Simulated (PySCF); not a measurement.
All values below come from B3LYP-D3(BJ)/def2-TZVP // TPSS-D3(BJ)/def2-SVP (PySCF). All species are isolated molecules in the gas phase. One relaxed conformer stands for a flexible species; it need not be the lowest. B3LYP has the VWN-RPA correlation part, as in Gaussian. 

Reference species: [Cd(OH)(Cl)] (neutral, multiplicity 1).

The coordination number is 2 and the charge on the central atom (Mulliken) is 0.84 e. The HOMO–LUMO gap is 5.79 eV.

Changed species: [Cd(OH)(OCH3)] (Y = OCH3; the reference has Y = Cl).

Question: What does the change do to the coordination number, charge on the central atom (Mulliken) and HOMO–LUMO gap?

Answer: the coordination number hardly moves; the charge on the central atom (Mulliken) rises by 0.02 e, to 0.86 e; the HOMO–LUMO gap decreases by 0.64 eV, to 5.15 eV.
